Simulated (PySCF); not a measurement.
**Two-component Hartree-Fock for Am⁸²⁺ (americium, charge +82)**

Start: [Ne] 3s2 3p1; 3p3/2 filled at m_j = +3/2. Calculated with PySCF 2.14 in an even-tempered Gaussian basis (17 s from 35 bohr⁻², ratio 2.4; 15 p from 45 bohr⁻², ratio 2.4; 4 d from 150 bohr⁻², ratio 2.6; 4 f from 220 bohr⁻², ratio 2.6): generalised Hartree-Fock with the X2C-1e Hamiltonian and a Gaussian nucleus; one run each with spin-orbit coupling (SO) screened by Boettger's factors, then bare. This is a chosen level, not necessarily the ground level.

| spinor shell | electrons | ε, screened SO (eV) | ε, bare SO (eV) | weight of nominal j (bare SO) | rms radius, bare SO (bohr) |
| --- | --- | --- | --- | --- | --- |
| 1s1/2 | 2 | -133985.4 | -133981.9 | 1.000 | 0.0145 |
| 2s1/2 | 2 | -31807.7 | -31806.9 | 1.000 | 0.0581 |
| 2p1/2 | 2 | -31041.8 | -31142.7 | 1.000 | 0.0483 |
| 3s1/2 | 2 | -12857.7 | -12857.6 | 1.000 | 0.141 |
| 3p3/2 | 1 | -11363.6 | -11357.1 | 1.000 | 0.147 |

Question: Where does 2p3/2 lie, and what is the 2p spin-orbit splitting (bare SO)?

Answer: At -26419.9 eV, 4722.8 eV above 2p1/2.

```tsv
quantity	screened SO	bare SO
E (hartree)	-20962.35749	-20966.26404
M_J	3/2	3/2
⟨J²⟩	3.750	3.750
⟨L²⟩	2.104	2.109
⟨S²⟩	0.854	0.859
```

Each row is a mean over spinors that exchange with the open shell spreads.

Breit and QED terms are absent; they matter most for the inner s and p1/2 levels.

Densities and radii are taken from the X2C orbitals without a picture-change correction, which distorts them close to the nucleus.
